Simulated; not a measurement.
`C#[C][Sn]([F])([F])[F]` + `CNC` → `C[N](C)[Sn]([F])([F])[F]` + `C#C` at 400 K and 1 bar (ligand exchange at the Sn–C bond).

Calculated with an electronic-structure code (gas phase, PBE0-D4/def2-TZVP geometries, no zero-point term in ΔE). CBS: MP2 limit from def2 TZ/QZ plus the TZ coupled-cluster correction, frozen cores. This one scheme is used for every species. def2 core potentials past Kr. For Sn outer-core shells are correlated without core-valence functions, which leaves a few kJ/mol of doubt a bond. Each species was taken in one conformer, which may not be the lowest.

```json
{"species": "`C#[C][Sn]([F])([F])[F]`", "CCSD(T)/CBS energy (Eh)": "-590.14096", "H − E (kJ/mol)": "99.9", "S (J/(mol·K))": "401.3"}
{"species": "`CNC`", "CCSD(T)/CBS energy (Eh)": "-135.00321", "H − E (kJ/mol)": "264.6", "S (J/(mol·K))": "293.2"}
{"species": "`C[N](C)[Sn]([F])([F])[F]`", "CCSD(T)/CBS energy (Eh)": "-647.91583", "H − E (kJ/mol)": "275.8", "S (J/(mol·K))": "473.3"}
{"species": "`C#C`", "CCSD(T)/CBS energy (Eh)": "-77.22717", "H − E (kJ/mol)": "85.5", "S (J/(mol·K))": "213.8"}
```

H − E and S are ideal-gas, rigid-rotor, harmonic terms from PBE0-D4/def2-TZVP, for one conformer and one mirror image of each species. 1 Eh = 2625.50 kJ/mol, R = 8.31446 J/(mol·K).

**Question.** By hand: ΔE, ΔH, ΔS and ΔG.

**Answer.** ΔE = (-647.91583) + (-77.22717) − (-590.14096) − (-135.00321) = 0.00117 Eh = 3.1 kJ/mol. Δ(H − E) = 275.8 + 85.5 − 99.9 − 264.6 = -3.2, so ΔH = -0.1 kJ/mol. ΔS = 473.3 + 213.8 − 401.3 − 293.2 = -7.4 J/(mol·K). ΔG = -0.1 − 400 × (-7.4)/1000 = 2.9 kJ/mol.

**Question.** By hand: the equilibrium constant, and the temperature at which ΔG would vanish if ΔH and ΔS stayed fixed.

**Answer.** log₁₀ K = −ΔG/(RT ln 10) = -0.4. ΔG = 0 at ΔH/ΔS = 14 K, though so small a ΔH makes that figure unsure.

TΔS isn't small against ΔH here. The sign of ΔG lies within the doubt. A doubt of 5 kJ/mol in ΔE shifts log₁₀ K by 0.7 here. Other conformers and mirror images would add mixing entropy, several J/(mol·K) or more a flexible species. Modes under 60 cm⁻¹, often nearly free rotors, make the harmonic entropy too high. These are equilibria of isolated gas molecules and say nothing of rates. Largest T1 diagnostic: 0.015 (customary marks: 0.02 for closed shells, 0.045 for open ones).

Wall times of runs on species here (4 to 13 atoms): PBE0-D4/def2-TZVP relaxation (4 runs), 2.4 to 23 s each on 2 to 4 threads, plus one NVIDIA H100 GPU for one of the runs; PBE0-D4/def2-TZVP vibrational analysis (4 runs), 6 s to 1.9 min each on 2 to 4 threads, plus one NVIDIA H100 GPU for one of the runs. They ran on AMD EPYC 7R13 or Intel Xeon at 2.8 GHz (where recorded). Some hosts and some GPUs were shared with other jobs. The program was a development build.
